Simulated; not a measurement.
The dubnium ion Db3+, configuration [Rn] 5f14 6d2. All-electron calculation, scalar-relativistic Kohn-Sham, SOGGA, spin-polarised, spherical densities, finite nucleus; open shells are filled with parallel spins first (spin-orbit coupling, left out, can overturn this in heavy ions); Fermi nuclear charge, rms radius 5.96 fm (estimated from 0.836 A^(1/3) + 0.57 fm). Program: a radial shooting solver on a logarithmic mesh with Libxc functionals.

Local quantities along the radius. ELF = 1/(1 + alpha^2) is the electron localisation function; alpha = (tau - tau_W)/tau_unif compares the Pauli kinetic energy density with that of the uniform gas (summed over spins); s = |grad rho|/(2 (3 pi^2)^(1/3) rho^(4/3)) is the reduced gradient. tau is taken from the large components.

r (bohr),ELF,alpha,s
0.0004772,1.000,0.01243,1.374
0.0006468,1.000,0.01447,1.173
0.0008766,1.000,0.01732,1.013
0.001188,1.000,0.02149,0.8907
0.00161,0.999,0.02788,0.8016
0.002182,0.999,0.03831,0.7427
0.002934,0.997,0.05605,0.7125
0.003976,0.992,0.09086,0.7082
0.005388,0.974,0.1649,0.7292
0.007303,0.898,0.3367,0.7646
0.009897,0.654,0.7270,0.7678
0.01341,0.373,1.296,0.6311
0.01818,0.378,1.284,0.3770
0.02464,0.624,0.7769,0.2846
0.03339,0.751,0.5755,0.3699
0.04525,0.590,0.8344,0.4754
0.06084,0.349,1.365,0.3503
0.08245,0.559,0.8874,0.1970
0.1117,0.685,0.6788,0.3478
0.1514,0.366,1.317,0.3871
0.2053,0.526,0.9496,0.1589
0.2782,0.698,0.6580,0.3673
0.377,0.334,1.412,0.5092
0.5109,0.520,0.9611,0.2161
0.6925,0.611,0.7978,0.3834
0.9385,0.464,1.075,0.4888
1.272,0.518,0.9650,0.5905
1.71,0.466,1.070,0.9247
2.318,0.216,1.908,1.577
3.141,0.060,3.971,2.868
4.257,0.007,11.53,6.812
5.769,0.000,73.46,24.92

On this mesh the ELF has minima near r = 0.016, 0.061, 0.18, 0.44, 0.94 bohr, which separate the shells, and maxima near 0.033 (0.75), 0.11 (0.68), 0.28 (0.70), 0.59 (0.64), 1.5 (0.53).

Self-consistent cycle (total energy in hartree, residual of the potential): 1: -39401.12184, 3e+01; 2: -39433.62195, 2e+01; 3: -39437.66854, 2e+00; 4: -39436.44595, 1e+00; 5: -39436.72308, 3e-01; 6: -39436.74334, 5e-02; 7: -39436.74514, 2e-02; 8: -39436.74524, 3e-03; 9: -39436.74526, 4e-04; 10: -39436.74526, 1e-04; 11: -39436.74526, 7e-06; 12: -39436.74526, 3e-07; 13: -39436.74526, 6e-08; 14: -39436.74526, 2e-08; 15: -39436.74526, 1e-08.

The run behind this took 0.34 s (wall time) on one thread (processor not recorded).
